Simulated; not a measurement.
The numbers below are computed, except where a source is named.
Effect of the nuclear size on the californium ion Cf2+, [Rn] 5f10. Code: a radial shooting solver on a logarithmic mesh with Libxc functionals. Model: Dirac Kohn-Sham, BLYP, spin-unpolarised, spherical densities, finite nucleus; open shells are shared between the two j in proportion to 2j + 1; Fermi nuclear charge, rms radius 5.84 fm. The rms radius is varied about that value; shifts are against it.

| rms radius (fm) | total energy shift (eV) | density at nucleus (e/bohr^3) | 1s1/2 shift (meV) | 2s1/2 shift (meV) | 5p1/2 shift (meV) | 6s1/2 shift (meV) | 6p1/2 shift (meV) | 5f7/2 shift (meV) | 7s1/2 (empty) shift (meV) |
|---|---|---|---|---|---|---|---|---|---|
| 5.2007 | -136 | 1.11e+07 | -51400 | -9270 | -14.4 | -32.9 | -2.44 | 1.93 | -4.38 |
| 5.376 | -99.2 | 1.086e+07 | -37600 | -6780 | -10.5 | -24.1 | -1.79 | 1.41 | -3.20 |
| 5.8435 | 0 | 1.028e+07 | 0.000 | 0.000 | 0.000 | 0.000 | 0.000 | 0.000 | 0.000 |
| 6.3811 | 117 | 9.699e+06 | 44600 | 8020 | 12.5 | 28.5 | 2.13 | -1.68 | 3.79 |
| 7.1349 | 288 | 9.008e+06 | 109000 | 19700 | 30.8 | 69.8 | 5.23 | -4.11 | 9.29 |

Slopes of the eigenvalues against <r^2> in GHz/fm^2, as finite differences over the two radii next to the reference (eigenvalue slopes, not the field-shift constants of lines): 1s1/2 1680000, 2s1/2 303000, 5p1/2 471, 6s1/2 1080, 6p1/2 80.1, 5f7/2 -63.2, 7s1/2 (empty) 143.

Timing: 5 timed runs behind this needed 0.27 to 0.28 s of wall time each (median 0.28 s), on one thread (processor not recorded).
